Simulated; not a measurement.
Saddle point of C3H9NSi, closed shell (CH₆Si ([CH3][SiH3]) + C₂H₃N (CC#N) → C₃H₉NSi (CC(C)=N[SiH3]); bonds formed: Si1–N6, C2–C7; bonds broken: Si1–C2), PBE0-D4/def2-TZVP structure:

Si1  (-1.478, -0.230, 1.297)
C2  (0.541, -0.962, 0.547)
H3  (-2.708, -0.580, 0.541)
H4  (-1.433, -1.317, 2.338)
H5  (-1.557, 0.993, 2.138)
N6  (-0.852, 0.903, -0.264)
C7  (0.202, 0.605, -0.736)
C8  (1.220, 0.886, -1.749)
H9  (-0.232, -1.294, -0.129)
H10  (1.162, -1.788, 0.900)
H11  (0.685, -0.066, 1.130)
H12  (0.923, 1.750, -2.348)
H13  (2.179, 1.083, -1.269)
H14  (1.348, 0.017, -2.397)
(Å)

Energies are electronic, without zero-point energy. Barriers and step energies count from the start structure reached by relaxing down the imaginary mode; all methods use the PBE0-D4 structures, on which another method's saddle can fall below an end. Computed with an electronic-structure code (basis: def2-TZVPP, with def2-QZVPP for the basis limit); correlated methods freeze the cores. B3LYP uses VWN-RPA correlation. Extrapolation: Hartree–Fock as exp(−7.88 √X), correlation as X^−2.97.

```
      method  barrier (kJ/mol)  step energy (kJ/mol)
       SPW92             237.4                 -96.1
      PBE-D4             276.0                 -54.8
     BLYP-D4             301.0                 -39.4
   r2SCAN-D4             296.3                 -55.3
      B97M-V             319.6                 -49.6
     PBE0-D4                 ?                 -61.6
    B3LYP-D4             321.2                 -46.4
  r2SCAN0-D4             313.7                 -60.9
    BHLYP-D4             353.5                 -53.0
CAM-B3LYP-D4             335.5                 -50.9
     wB97X-V             333.4                 -49.6
     wB97M-V                 ?                 -44.0
      B2PLYP             329.1                 -34.6
    PBE-QIDH             318.5                 -54.5
  RPA on PBE                 ?                 -27.8
          HF             435.1                 -25.7
         MP2             315.8                 -31.8
        CCSD             350.0                 -32.6
     CCSD(T)             327.6                 -33.9
```

(1) Fill in the withheld barriers. (To be estimated.)

T1 diagnostic: at most 0.015.

Answers

(1) By the calculation: wB97M-V 322.1; RPA on PBE 326.0; PBE0-D4 301.7 kJ/mol. Each is the energy of the saddle less that of the start structure, by the same method.

For comparison, the barrier by CCSD(T) at an estimated basis limit (MP2 extrapolated from triple and quadruple zeta, plus CCSD(T) − MP2 in triple zeta) is 323.7 kJ/mol.

Labels in which every atom is bracketed show which atoms are joined, not bond orders.

For scale, one of the runs: CCSD(T)/def2-TZVPP, 292 basis functions, launched by `dft run in.yaml --threads 8 --pin off --events-out ev --progress --plain --max-ram 19148MiB`. The run took 89 s on 8 CPU threads of an Intel Xeon Platinum 8488C (shared host), with 9.4 GiB of host memory at its peak.
